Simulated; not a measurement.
Polarisabilities and homonuclear dispersion coefficients (atomic units). All-electron calculation, scalar-relativistic Kohn-Sham, PBE, spin-unpolarised, spherical densities, finite nucleus; Fermi nuclear charge, rms radius of each element as measured or else 0.836 A^(1/3) + 0.57 fm. Program: a radial shooting solver on a logarithmic mesh with Libxc functionals. Response by self-consistent Sternheimer equations with the Hartree and adiabatic LDA kernel, the relativistic mass of each level held fixed and spin-orbit coupling left out. For heavy and open-shell atoms this level of theory can miss by tens of per cent. "Uncoupled" leaves out the induced potential. Quadrupole and octupole values are given only where no p, d or f shell is open.

species,configuration,alpha1 (bohr^3),"alpha1, uncoupled",alpha2 (bohr^5),alpha3 (bohr^7),C6,C8,recommended alpha1
Bi,[Hg] 6p3,61.47,92.20,-,-,749.0,-,48 +/- 4
Md2+,[Rn] 5f13,9.282,22.53,-,-,66.23,-,-
Ne+,[He] 2s2 2p5,1.413,1.666,-,-,2.482,-,-
Cr2+,[Ar] 3d4,5.088,6.302,-,-,15.21,-,-
Si2+,[Ne] 3s2,11.28,19.17,35.80,183.4,38.19,762.6,-
Mg2+,[Ne],0.5144,0.5827,0.6079,1.299,0.6223,3.747,-
Hg2+,[Xe] 4f14 5d10,8.170,13.53,45.94,212.5,53.62,994.3,-
Es2+,[Rn] 5f11,10.63,26.39,-,-,75.81,-,-

Recommended values: Schwerdtfeger and Nagle, table of static dipole polarisabilities (2023 update), measured or computed.

Beside tabulated values, note that spin-unpolarised runs miss the spin-polarisation part of the exchange energy of open shells.

Timing: 8 timed runs behind this took 0.19 to 4.9 s of wall time each (median 0.73 s), on one thread (processor not recorded).
